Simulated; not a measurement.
C₄H₁₁B, SMILES `CBC(C)C`. Charge 0, multiplicity 1.

```xyz
16

C    -2.030   -0.611   -0.517
B    -0.973    0.517   -0.332
C     0.406    0.367    0.395
C     0.839   -1.049    0.753
C     1.525    1.133   -0.316
H    -2.538   -0.545   -1.484
H    -1.671   -1.630   -0.363
H    -2.822   -0.426    0.225
H    -1.261    1.624   -0.713
H     0.208    0.913    1.338
H     0.075   -1.576    1.331
H     1.760   -1.050    1.343
H     1.031   -1.640   -0.148
H     1.239    2.167   -0.519
H     2.441    1.143    0.282
H     1.771    0.664   -1.274
```

Question: What are the harmonic wavenumbers in cm⁻¹ at PBE0-D4/def2-TZVP (finite differences of forces, unscaled)? (Estimate.)

Answer: The calculation gave: 30, 54, 206, 219, 249, 323, 364, 454, 599, 692, 846, 880, 913, 946, 982, 1028, 1048, 1129, 1185, 1210, 1282, 1311, 1335, 1390, 1411, 1436, 1461, 1478, 1489, 1499, 1502, 2548, 2935, 3013, 3034, 3037, 3085, 3098, 3100, 3115, 3122, 3133.

Question: Is this a minimum?

Answer: Yes, all 42 modes are real.

Question: Give the ideal-gas thermochemistry at 298.15 K and 1 bar (rigid rotor, harmonic oscillator; point group C1, symmetry number 1).

Answer: Zero-point energy 371.8 kJ/mol; H(298) − E = 394.9 kJ/mol; entropy 360.6 J/(mol·K), of which translation 161.8, rotation 109.2, vibration 89.6; G(298) − E = 287.4 kJ/mol. Modes under 100 cm⁻¹ are hindered rotations or soft bends, so the harmonic entropy is rough.

Wall-clock times of runs on this molecule (16 atoms): PBE0-D4/def2-TZVP relaxation, 2.2 min; PBE0-D4/def2-TZVP vibrational analysis, 4.8 min. They ran on one NVIDIA H100 GPU, with 2 threads (processor not recorded). Some GPUs were shared, and the program was a development build.
